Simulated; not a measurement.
Ni4+, configuration [Ar] 3d4 4d2 (not the ground configuration). Method: scalar-relativistic Kohn-Sham, r2SCAN, spin-polarised, spherical densities, finite nucleus; open shells are filled with parallel spins first; meta-GGA in the generalised Kohn-Sham scheme; Fermi nuclear charge, rms radius 3.7757 fm; computed with a radial shooting solver on a logarithmic mesh with Libxc functionals.

Normalised radial functions P(r) = r R(r), r in bohr:

```
   r/bohr * 3s down (the largest magnitude, 1.33, reaches the edge; | marks zero)
 0.004557                             |  *
 0.005179                             |  *
 0.005934                             |   *
 0.006798                             |   *
 0.007726                             |    *
 0.008852                             |    *
  0.01006                             |     *
  0.01153                             |     *
  0.01321                             |      *
  0.01501                             |      *
   0.0172                             |      *
   0.0197                             |       *
  0.02239                             |       *
  0.02565                             |       *
  0.02939                             |       *
   0.0334                             |       *
  0.03827                             |      *
  0.04384                             |     *
  0.04983                             |    *
  0.05709                             |  *
  0.06541                             |*
  0.07434                            *|
  0.08517                         *   |
  0.09758                      *      |
   0.1109                   *         |
   0.1271                 *           |
   0.1444               *             |
   0.1654               *             |
   0.1895               *             |
   0.2154                 *           |
   0.2468                     *       |
   0.2828                          *  |
   0.3214                             |  *
   0.3682                             |         *
   0.4218                             |                *
   0.4794                             |                     *
   0.5493                             |                         *
   0.6293                             |                          *
   0.7153                             |                         *
   0.8195                             |                      *
   0.9388                             |                  *
    1.067                             |             *
    1.222                             |         *
    1.401                             |     *
    1.592                             |   *
    1.824                             | *
    2.073                             |*
    2.375                             *
    2.721                             *
    3.092                             *
    3.543                             *
    4.059                             *
    4.613                             *
    5.285                             *
    6.055                             *
    6.882                             *
    7.884                             *
```

3s down: eigenvalue -198.41 eV, 2 radial nodes at r = 0.0703, 0.299 bohr, <r> = 0.716 bohr, 90 % of the charge inside 1.06 bohr.

The run behind this took 0.13 s on one thread of Arm Neoverse V2. The host was shared with other jobs.
